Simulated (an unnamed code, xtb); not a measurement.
One start relaxed at several levels (xtb for GFN2-xTB, else the unnamed code in def2-TZVP; the unnamed code runs restricted): C2H8OSi (intended: SMILES CC[SiH2]O), torsions set: C1-C2-Si3-O4 = 120 deg, H5-C1-C2-Si3 = 180 deg, C2-Si3-O4-H12 = -120 deg.

```xyz
12

C     -0.6437    -0.5353     1.3730
C     -0.3585    -0.7894    -0.1014
Si     0.2376     0.7722    -0.9493
O      1.8073     0.5186    -1.5958
H     -0.9943    -1.4749     1.8493
H     -1.4353     0.2357     1.4868
H      0.2783    -0.1973     1.8926
H      0.4237    -1.5713    -0.1995
H     -1.2832    -1.1418    -0.6048
H     -0.6888     1.1226    -2.0360
H      0.2807     1.8707     0.0274
H      2.3763     1.1904    -1.1423
```
Charge 0, spin multiplicity 1.

Bonds are judged by distance (1.2 times the sum of covalent radii, 1.32 for bridging hydrogen, 1.5 where pieces are held stiffly; atoms across a flat four-ring of two O, N, S or halogen bridges, and doubly bridged s-block atoms, are not joined).

```
level     first stationary point  lowering from it (kcal/mol)  final structure  point group  C–C bonds (Å)  C–Si bonds (Å)  O–Si bonds (Å)  lowest mode (cm⁻¹)  rough cost (core-s, shared machine)
--------  ----------------------  ---------------------------  ---------------  -----------  -------------  --------------  --------------  ------------------  -----------------------------------
GFN2-xTB                 minimum                          0.0       same bonds           C1          1.525           1.896           1.628                  61                                    -
PBE                      minimum                          0.0       same bonds           C1          1.536           1.874           1.672                  83                                  400
PBE0                     minimum                          0.0       same bonds           C1            [?]             [?]             [?]                  86                                  600
```

Task: Estimate the withheld PBE0 entries.

Result: 
- PBE0, C–C bonds (Å): 1.527
- PBE0, C–Si bonds (Å): 1.862
- PBE0, O–Si bonds (Å): 1.653

GFN2-xTB: Another start of this set ends 0.51 kcal/mol lower at this level (same bonds; that end against this one: another conformation, C–C–Si–O torsions 180° against 61°; Cs).
